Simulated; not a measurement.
Removal energies from the americium ion Am10+, [Hg] 6p5, by Delta-SCF beside the eigenvalue of the level emptied. Calculated with a radial shooting solver on a logarithmic mesh with Libxc functionals: scalar-relativistic Kohn-Sham, r2SCAN, spin-polarised, spherical densities, finite nucleus; meta-GGA in the generalised Kohn-Sham scheme; Fermi nuclear charge, rms radius of each element as measured or else 0.836 A^(1/3) + 0.57 fm. Open shells are filled with parallel spins first.

removed from                  final configuration  Delta-SCF (eV)  -eigenvalue (eV)
6p                                       [Hg] 6p4          162.66            155.52
6s                         [Xe] 4f14 5d10 6s1 6p5          201.94            193.96
5d                          [Xe] 4f14 5d9 6s2 6p5          287.81            275.81
5p            [Kr] 4d10 4f14 5s2 5p5 5d10 6s2 6p5          416.23            403.26

Time and hardware: 5 timed runs behind this took 0.39 to 0.44 s of wall time each (median 0.41 s), on one thread (processor not recorded).
